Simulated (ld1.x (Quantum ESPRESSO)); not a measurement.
## Plane-wave convergence, TM potential for Ac (Z = 89)

Ac, norm-conserving Troullier–Martins (Kleinman–Bylander form), made with ld1.x (Quantum ESPRESSO) 7.5 (LDA (PZ), scalar-relativistic). Core [Xe] 4f14 5d10, reference 6s2 6p6 6d1 7s2 7p0. Waves: 6s (bound): rc 1.55 bohr; 6p (bound): rc 2.20 bohr; 5f channel at 0.1 Ry: rc 3.75 bohr; 6d (bound): rc 3.85 bohr. Local part: the d channel. Core correction: a·sin(br)/r model core inside 1.15 bohr.

Occupied shells without a wave of their own: 7s. They enter only through the test configuration that unscreens the potential, and ld1.x also counts them in the model core charge.

The pseudo-atom Hamiltonian at the reference potential is diagonalised in spherical Bessel functions j_l(qr) that vanish at 20 bohr, with q² up to the cutoff. All-electron valence levels (Ry): 6s -3.0004, 7s -0.3006, 6p -1.4882, 7p -0.0920, 6d -0.1748.

Task: How do the lowest levels (Ry) of each channel move with the cutoff, and are there ghosts?

Result:

| cutoff (Ry) | s #1 | s #2 | s #3 | p #1 | p #2 | p #3 | f #1 | f #2 | d #1 | Σ f·Δε (mRy) |
| --- | --- | --- | --- | --- | --- | --- | --- | --- | --- | --- |
| 8 | -2.7423 | -0.3611 | -0.0157 | -1.4396 | -0.0904 | 0.0510 | 0.0937 | 0.2103 | -0.1700 | 806.9 |
| 15 | -2.9416 | -0.3621 | -0.0176 | -1.4741 | -0.0917 | 0.0506 | 0.0937 | 0.2099 | -0.1707 | 198.6 |
| 30 | -2.9760 | -0.3622 | -0.0178 | -1.4860 | -0.0922 | 0.0505 | 0.0936 | 0.2095 | -0.1707 | 58.6 |
| 45 | -2.9978 | -0.3622 | -0.0180 | -1.4875 | -0.0923 | 0.0504 | 0.0936 | 0.2093 | -0.1707 | 5.6 |
| 70 | -2.9995 | -0.3622 | -0.0180 | -1.4876 | -0.0923 | 0.0504 | 0.0935 | 0.2092 | -0.1707 | 1.7 |
| 100 | -3.0003 | -0.3622 | -0.0180 | -1.4876 | -0.0923 | 0.0504 | 0.0935 | 0.2091 | -0.1707 | 0.2 |
| 400 | -3.0004 | -0.3622 | -0.0180 | -1.4876 | -0.0923 | 0.0504 | 0.0935 | 0.2089 | -0.1707 | 0.0 |

Result: no extra level below or beside the all-electron valence levels (s, p, f, d tested); 10 mRy is reached at 45 Ry and 1 mRy at 80 Ry.

The potential misses its own reference levels by up to 0.9 eV. ld1.x takes every shell without a wave as core, so the model core holds the 7s electrons as well and exchange and correlation see them twice. This cancels in the reference configuration, but the file is broken for other ones, and its errors say nothing about a proper core correction. Its largest configuration-test error is -5746 meV.

The run behind this needed 2.9 s on one thread (processor not recorded).
